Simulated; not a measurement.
Values are calculated unless marked as measured or tabulated.
Question: These are the eigenvalues of the occupied orbitals of an atom or ion with whole-number occupations (hartree). Level of theory: Dirac Kohn-Sham, LDA (Slater exchange, Perdew-Wang correlation), spin-unpolarised, spherical densities, finite nucleus; Fermi nuclear charge, rms radius of each element as measured or else 0.836 A^(1/3) + 0.57 fm (a radial shooting solver on a logarithmic mesh with Libxc functionals).

orbital  eigenvalue
1s1/2     -5629.526
2s1/2     -1101.145
2p1/2     -1068.485
2p3/2     -817.7517
3s1/2     -288.7565
3p1/2     -273.2575
3p3/2     -213.8143
3d3/2     -189.3513
3d5/2     -178.2005
4s1/2     -79.33555
4p1/2     -72.00526
4p3/2     -55.64586
4d3/2     -44.07689
4d5/2     -41.22566
4f5/2     -25.96722
4f7/2     -25.16101
5s1/2     -19.82620
5p1/2     -16.72079
5p3/2     -12.34140
5d3/2      -7.79446
5d5/2      -7.15174
6s1/2      -4.14907
6p1/2      -3.17632
6p3/2      -2.43839
5f5/2      -2.07659
5f7/2      -1.97345

Which element is it, and in what charge state? The configuration may be excited. Open shells, if any, are shared by 2j + 1.

Answer: Z = 103, lawrencium, charge +4: Lr4+ in [Rn] 5f13. The list shows which subshells hold electrons but not how many an open one holds; the 1s level, -5629.5 hartree, gives Z - s = 106.1 by -(Z - s)^2/2, which with screening and relativity narrows Z to a few neighbours, and the depths of the outer levels then fix element, charge and occupations together.

The run behind this took 0.25 s (wall time) on one thread (processor not recorded).
